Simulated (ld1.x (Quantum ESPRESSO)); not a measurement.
**promethium: PAW pseudisation with PBE, scalar-relativistic reference atom.**

ld1.x (Quantum ESPRESSO) 7.5 input, shortened:

```
&input
   title='Pm', zed=61., rel=1, dft='PBE', iswitch=3,
   config='[Xe] 4f5 5d0 6s1 6p1'
 /
 &inputp
   pseudotype=3, lpaw=.true., tm=.true., lloc=-1, rcloc=2.00,
   nlcc=.true., new_core_ps=.true., rcore=0.80,
   which_augfun='BESSEL', rmatch_augfun=0.70
 /
8
5S  1  0   2.00   0.00  1.90  2.25  0.0
6S  2  0   1.00   0.00  1.90  2.25  0.0
5P  2  1   6.00   0.00  2.20  2.40  0.0
6P  3  1   1.00   0.00  2.20  2.40  0.0
5D  3  2   0.00   0.00  2.85  3.10  0.0
5D  3  2   0.00   4.75  2.85  3.10  0.0
4F  4  3   5.00   0.00  0.85  1.20  0.0
4F  4  3   0.00   2.50  0.85  1.20  0.0
 &test
   configts(1)='4f5 5s2 5p6 5d0 6s1 6p1'
 /
```

Problem. Is a potential produced?

Solution. No. ld1.x (Quantum ESPRESSO) 7.5 stopped with "new_paw_hamiltonian: negative rho": the spherical valence density built from the smooth waves and the augmentation charge turned negative at some radius.

The calculation behind this lasted 0.24 s of wall time on one thread (processor not recorded).
